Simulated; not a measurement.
Correlation energies from several functionals, in hartree. Species: Ge4+ [Ar] 3d10; Au [Xe] 4f14 5d10 6s1; Mn [Ar] 3d5 4s2; Am [Rn] 5f7 7s2. Method: non-relativistic Kohn-Sham, exchange-only LDA, spin-polarised, spherical densities, point nucleus; computed with a radial shooting solver on a logarithmic mesh with Libxc functionals. Every spin shell is full or empty, so the densities are truly spherical. Functionals are evaluated on that one density, not self-consistently.

| functional | Ge4+ | Au | Mn | Am |
|---|---|---|---|---|
| PW92 | -2.6702 | -8.2009 | -2.0491 | -10.013 |
| VWN5 | -2.6830 | -8.2346 | -2.0591 | -10.053 |
| PZ | -2.6664 | -8.2070 | -2.0383 | -10.017 |
| Wigner | -1.5129 | -4.2574 | -1.2105 | -5.0412 |
| Chachiyo | -2.6325 | -8.1100 | -2.0089 | -9.9019 |
| PBE | -1.4068 | -4.8286 | -1.0388 | -5.9678 |
| PBEsol | -1.6066 | -5.4058 | -1.2018 | -6.6621 |
| LYP | -1.4038 | -4.2821 | -1.0828 | -5.1559 |
| P86 | -1.5943 | -5.4250 | -1.1882 | -6.6984 |
| PW91 | -1.5309 | -5.1786 | -1.1342 | -6.3918 |
| AM05 | -2.4663 | -7.7257 | -1.8764 | -9.4674 |
| TPSS | -1.4096 | -4.8253 | -1.0431 | -5.9657 |
| revTPSS | -1.4280 | -4.8668 | -1.0650 | -6.0141 |
| SCAN | -1.4005 | -4.8733 | -1.0566 | -6.0401 |
| Tao-Mo | -1.3443 | -4.7199 | -0.97918 | -5.8514 |

Run times: 4 timed runs behind this needed 0.13 to 0.32 s of wall time each, on one thread (processor not recorded).
